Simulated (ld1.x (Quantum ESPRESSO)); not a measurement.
Scattering properties, ultrasoft potential for Th

thorium, ultrasoft, made with ld1.x (Quantum ESPRESSO) 7.5 (LDA (PZ), scalar-relativistic). Core [Xe] 4f14 5d10, reference 5f0 6s2 6p6 6d2 7s1.5 7p0 (charge +0.5). Waves: 6s (bound): rcut 1.95, rcutus 2.60 bohr; 7s (bound): rcut 1.95, rcutus 2.60 bohr; 6p (bound): rcut 2.40, rcutus 2.95 bohr; 7p (bound, empty): rcut 2.40, rcutus 2.95 bohr; 6d (bound): rcut 2.15, rcutus 2.80 bohr; 6d channel at 0.35 Ry: rcut 2.15, rcutus 2.80 bohr; 5f (bound, empty): rcut 1.40, rcutus 1.55 bohr; 5f channel at 0.05 Ry: rcut 1.40, rcutus 1.55 bohr. Local part: all-electron potential smoothed inside 2.60 bohr (lloc = -1). Core correction: none. Augmentation charge: PSQ, inside the norm-conserving radii.

The phase is arctan(r·u′/u) with u = r·R(r), unwrapped; energies in Ry, scanned from -6 to 5 Ry. A pole is an energy at which the radial function vanishes at the test radius. The pseudo phase is shifted by a multiple of π to meet the all-electron one at the reference energy, and phase errors are pseudo minus all-electron; the curves can meet again beyond the range given. Levels narrower than the energy grid can be missing from the lists of poles.

Task: For each channel, where are the poles, and over which energies does the pseudopotential scatter like the atom?

Result:

```csv
channel,radius (bohr),reference energy (Ry),"poles, all-electron","poles, pseudo",unbroken range about the reference energy with phases within 0.05 rad,phase error 1 Ry above the reference energy (rad)
s,3.22,-0.52,"-3.56, 1.78","-3.56, 1.79",below 4.6,+0.001
p,3.22,-0.25,"-1.75, 3.35","-1.75, 3.49",the whole range,+0.010
d,3.22,-0.44,0.40,0.40,below 2.4,-0.000
f,3.22,-0.51,"-0.40, 3.22","-0.40, 3.24",the whole range,-0.000
```

The ghost test of this file was not conclusive. Its overlap operator is not positive definite in a basis up to 400 Ry (lowest eigenvalue p -0.03), so the file is unfit for use: the generalised eigenproblem breaks down once the basis is large enough, and its test numbers describe a broken file.

Phases in the d channel:

```csv
E (Ry),all-electron,pseudo
-6.00,1.437,1.437
-5.48,1.430,1.430
-4.96,1.422,1.422
-4.44,1.412,1.412
-3.92,1.399,1.399
-3.40,1.383,1.383
-2.88,1.361,1.361
-2.36,1.330,1.329
-1.84,1.276,1.276
-1.32,1.161,1.161
-0.80,0.691,0.691
-0.28,-1.135,-1.135
0.24,-1.522,-1.522
0.76,-1.649,-1.649
1.28,-1.745,-1.746
1.80,-1.876,-1.879
2.32,-2.203,-2.231
2.84,-3.509,-3.655
3.36,-4.318,-4.373
3.88,-4.518,-4.553
4.40,-4.605,-4.637
4.92,-4.657,-4.692
```

Run time: the calculation behind this took 2.1 s of wall time on one thread (processor not recorded).
